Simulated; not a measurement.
Problem. Name a neutral molecule of C, Cl, Ge, S and H with HOMO energy (PBE/def2-TZVPP) between -6.35 and -6.05 eV and HOMO–LUMO gap (B3LYP/def2-TZVPP) between 6.50 and 6.80 eV (PBE0-D4/def2-TZVP geometry).

Solution. `[SH][GeH2][CH](Cl)Cl` (-6.30 eV, 6.57 eV). Other molecules can fit too; these were computed, each in one conformer that needn't be the lowest.

B3LYP here is the variant with VWN-RPA as its local correlation; programs differ in this.

Wall times of runs on this molecule (9 atoms): PBE0-D4/def2-TZVPP single point, 6 s; PBE0-D4/def2-TZVP relaxation, 60 s. They ran on 4 threads of Arm Neoverse V1. The hosts were shared with other jobs. The program was a development build.
